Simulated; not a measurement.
Reactions of C2H9AlGe (`[CH3][GeH2][CH2][AlH2]`).

Computed with an electronic-structure code on PBE0-D4/def2-TZVP structures; ΔE is electronic, products minus reactants. CCSD(T)/CBS adds triple-zeta CCSD(T) − MP2 to the extrapolated MP2 energy (def2 sets, frozen cores). This one scheme is used for every species. Elements past krypton have def2 core potentials. For Ga, Ge, I, Se, Sn outer-core shells are correlated without core-valence functions, which leaves a few kJ/mol of doubt a bond. Scalar relativity is left out up to krypton. One conformer a species, not always the lowest.

**Question.** Order these by ΔE at CCSD(T)/CBS, lowest first. (An estimate is asked.)
A. `[CH3][GeH2][CH2][AlH2]` + HI → `[CH3][GeH2][I]` + `[CH3][AlH2]`
B. `[CH3][GeH2][CH2][AlH2]` + H₂Se → `[AlH2][SeH]` + `[CH3][GeH2][CH3]`
C. `[CH3][GeH2][CH2][AlH2]` + CH₃OH → `C[O][GeH2][CH3]` + `[CH3][AlH2]`
D. `[CH3][GeH2][CH2][AlH2]` + H₂ → `[CH3][GeH3]` + `[CH3][AlH2]`
E. `[CH3][GeH2][CH2][AlH2]` + H₂ → `[CH3][GeH2][CH3]` + `[AlH3]`
F. `[CH3][GeH2][CH2][AlH2]` + `[GaH2][SnH3]` → `[CH3][SnH2][GaH2]` + `[AlH2][CH2][GeH3]`
G. `[CH3][GeH2][CH2][AlH2]` + `C[SeH]` → `[CH3][GeH2][Se]C` + `[CH3][AlH2]`

**Answer.** B (-1.26 eV), A (-0.97 eV), G (-0.65 eV), C (-0.33 eV), D (-0.20 eV), E (-0.06 eV), F (+0.04 eV).

Largest T1 diagnostic: 0.014, for `[GaH2][SnH3]`.

Wall times of runs on species here (2 to 13 atoms): PBE0-D4/def2-TZVP relaxation (17 runs), 0.15 s to 3.3 min each; PBE0-D4/def2-TZVP vibrational analysis (16 runs), 0.15 s to 7.1 min each. They ran on 2 to 4 threads of various AMD EPYC, Arm Neoverse and Intel Xeon processors (where recorded). Some hosts were shared with other jobs. The program was a development build.
